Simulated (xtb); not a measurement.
xtb input:

```bash
xtb mol.xyz --gfn 2 --sp --chrg 1 --uhf 1
```
mol.xyz:
```
2

In    -0.00000000    -0.00000000    -0.30051582
F      0.00000000     0.00000000     1.63614168
```

### Question
What final total energy does it print?

### Answer
-5.47055 Eh (GFN2-xTB).
